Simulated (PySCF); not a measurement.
Isomers of C6H9N.

All values: PBE0/pcSseg-1 (PySCF) at GFN2-xTB geometries, gas phase, one conformer each.

Question: Rank by HOMO–LUMO gap, highest first.
A. `[CH2:1]=[CH:2][C:3]([CH3:4])([CH3:5])[C:6]#[N:7]` with C1–C2–C3–C4 103°
B. `[CH3:1][CH2:2][n:3]1[cH:4][cH:5][cH:6][cH:7]1` with C1–C2–N3–C4 -88° (1-ethylpyrrole)
C. 2,5-dimethylpyrrole, `CC1=CC=C(C)N1`
D. `[N:1]#[C:2][CH:3]1[CH2:4][CH2:5][CH2:6][CH2:7]1` with C2–C3–C4–C5 102°, C3–C4–C5–C6 37°, C4–C5–C6–C7 -43°, C5–C6–C7–C3 31°
E. `CC(C)=C(C)C#N`
F. `[H]/[N:1]=[CH:2]\[CH2:3][CH2:4][CH:5]1[CH:6]=[CH:7]1` with N1–C2–C3–C4 -122°, C2–C3–C4–C5 64°, C3–C4–C5–C6 -144°

Answer: D (9.60 eV), A (7.97 eV), B (7.05 eV), F (6.91 eV), C (6.77 eV), E (6.28 eV).

Question: Rank by the lowest Hirshfeld charge on any atom, lowest value first.
A. `[CH2:1]=[C:2]=[CH:3][CH2:4]/[CH:5]=[N:6]\[CH3:7]` with C2–C3–C4–C5 118°, C3–C4–C5–N6 179°
B. 2,5-dimethylpyrrole (`Cc1ccc(C)[nH]1`)
C. `[CH2:1]=[CH:2][C:3]([CH3:4])([CH3:5])[C:6]#[N:7]` with C1–C2–C3–C4 103°
D. `[CH2:1]=[C:2]([C:3]#[N:4])[CH:5]([CH3:6])[CH3:7]` with C1–C2–C5–C6 -119°
E. `[N:1]#[C:2][CH:3]1[CH2:4][CH2:5][CH2:6][CH2:7]1` with C2–C3–C4–C5 102°, C3–C4–C5–C6 37°, C4–C5–C6–C7 -43°, C5–C6–C7–C3 31°

Answer: E (-0.242 e), C (-0.229 e), D (-0.217 e), A (-0.161 e), B (-0.120 e).

Question: Rank by the highest Hirshfeld charge on any atom, highest value first.
A. 2,5-dimethylpyrrole (`c1(C)[nH]c(cc1)C`)
B. `CC(C)=C(C)C#N`
C. `[CH3:1][CH2:2][n:3]1[cH:4][cH:5][cH:6][cH:7]1` with C1–C2–N3–C4 -88° (1-ethylpyrrole)
D. `[H]/[N:1]=[CH:2]\[CH2:3][CH2:4][CH:5]1[CH:6]=[CH:7]1` with N1–C2–C3–C4 -122°, C2–C3–C4–C5 64°, C3–C4–C5–C6 -144°
E. `[CH2:1]=[C:2]([C:3]#[N:4])[CH:5]([CH3:6])[CH3:7]` with C1–C2–C5–C6 -119°

Answer: A (+0.147 e), D (+0.104 e), E (+0.086 e), B (+0.072 e), C (+0.051 e).

All values together:

| SMILES | μ (D) | HOMO (eV) | LUMO (eV) | lowest IAO charge (e) | highest IAO charge (e) | lowest Hirshfeld charge (e) | highest Hirshfeld charge (e) |
| --- | --- | --- | --- | --- | --- | --- | --- |
| C=C=CC/C=N\C | 1.90 | -6.73 | -0.04 | -0.365 (C) | +0.172 (H) | -0.161 (N) | +0.058 (H) |
| C=CC(C)(C)C#N | 3.91 | -8.03 | -0.06 | -0.407 (C) | +0.160 (H) | -0.229 (N) | +0.095 (C) |
| C=C(C#N)C(C)C | 3.94 | -8.03 | -1.31 | -0.420 (C) | +0.169 (H) | -0.217 (N) | +0.086 (C) |
| CCc1ccc[nH]1 | 1.99 | -5.81 | 1.06 | -0.414 (C) | +0.281 (H) | -0.120 (C) | +0.150 (H) |
| C=CC(C=C)N=C | 1.41 | -7.32 | -0.49 | -0.325 (C) | +0.160 (H) | -0.119 (N) | +0.054 (H) |
| CCn1cccc1 | 2.28 | -6.00 | 1.04 | -0.425 (C) | +0.153 (H) | -0.120 (C) | +0.051 (H) |
| [H]/N=C\CCC1C=C1 | 2.27 | -7.11 | -0.20 | -0.439 (N) | +0.236 (H) | -0.242 (N) | +0.104 (H) |
| N#CC1CCCC1 | 4.27 | -9.03 | 0.57 | -0.265 (N) | +0.172 (H) | -0.242 (N) | +0.084 (C) |
| C=C(C)[C@H](C)C#N | 3.83 | -7.79 | -0.13 | -0.430 (C) | +0.172 (H) | -0.231 (N) | +0.089 (C) |
| CC(C)=C(C)C#N | 4.77 | -7.24 | -0.96 | -0.432 (C) | +0.165 (H) | -0.236 (N) | +0.072 (C) |
| Cc1ccc(C)[nH]1 | 2.08 | -5.53 | 1.24 | -0.433 (C) | +0.275 (H) | -0.120 (C) | +0.147 (H) |

Conformers: `[CH2:1]=[C:2]=[CH:3][CH2:4]/[CH:5]=[N:6]\[CH3:7]` with C2–C3–C4–C5 118°, C3–C4–C5–N6 179°; `[CH2:1]=[CH:2][C:3]([CH3:4])([CH3:5])[C:6]#[N:7]` with C1–C2–C3–C4 103°; `[CH2:1]=[C:2]([C:3]#[N:4])[CH:5]([CH3:6])[CH3:7]` with C1–C2–C5–C6 -119°; `[CH3:1][CH2:2][c:3]1[cH:4][cH:5][cH:6][nH:7]1` with C1–C2–C3–C4 -94°; `[CH2:1]=[CH:2][CH:3]([CH:4]=[CH2:5])[N:6]=[CH2:7]` with C1–C2–C3–C4 108°, C2–C3–C4–C5 107°, C2–C3–N6–C7 -123°; `[CH3:1][CH2:2][n:3]1[cH:4][cH:5][cH:6][cH:7]1` with C1–C2–N3–C4 -88°; `[H]/[N:1]=[CH:2]\[CH2:3][CH2:4][CH:5]1[CH:6]=[CH:7]1` with N1–C2–C3–C4 -122°, C2–C3–C4–C5 64°, C3–C4–C5–C6 -144°; `[N:1]#[C:2][CH:3]1[CH2:4][CH2:5][CH2:6][CH2:7]1` with C2–C3–C4–C5 102°, C3–C4–C5–C6 37°, C4–C5–C6–C7 -43°, C5–C6–C7–C3 31°; `[CH2:1]=[C:2]([CH3:3])[C@H:4]([CH3:5])[C:6]#[N:7]` with C1–C2–C4–C5 -114°.

Time and hardware: 11 timed runs behind this (PBE0/pcSseg-1 NMR shielding; inputs of 16 atoms) took 17 s to 1.9 min of wall time each (median 30 s), on one thread of various Arm Neoverse and Intel Xeon processors (where recorded). Some hosts were shared, so the times are rough.
